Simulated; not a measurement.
Excited configurations of neutral einsteinium: one electron is placed in a higher orbital outside [Rn] 5f11 7s1. The ground configuration is [Rn] 5f11 7s2. Method: Dirac Kohn-Sham, BLYP, spin-unpolarised, spherical densities, point nucleus; open shells fill j = l - 1/2 first; computed with a radial shooting solver on a logarithmic mesh with Libxc functionals. Excitation = E - E(ground); binding = E(ion) - E, where the ion is the core of charge +1; n* = 1/sqrt(2 binding) in atomic units, and the quantum defect is n - n*.

| outer orbital | excitation (eV) | binding (eV) | n* | quantum defect | eigenvalue (eV) | <r> (bohr) |
|---|---|---|---|---|---|---|
| 6d3/2 | 3.168 | 3.504 | 1.970 | 4.030 | -0.781 | 4.028 |
| 7p1/2 | 2.844 | 3.828 | 1.885 | 5.115 | -1.785 | 5.206 |

Estimate the row for 7d3/2.

Answer. excitation (eV) 5.328; binding (eV) 1.344; n* 3.181; quantum defect 3.819; eigenvalue (eV) -0.593; <r> (bohr) 12.31. The Delta-SCF ionisation energy is 6.672 eV (NIST Atomic Spectra Database: 6.368 eV, measured). Self-interaction in the functional shifts the binding energies and quantum defects, so they are the method's values and not measured ones. Spin polarisation and multiplet splitting are left out, so open shells lie too high by an amount that depends on their filling.

Beside tabulated values, note that spin-unpolarised runs miss the spin-polarisation part of the exchange energy of open shells.

Cost: 5 timed runs behind this needed 0.23 to 0.6 s of wall time each (median 0.27 s), on one thread (processor not recorded).
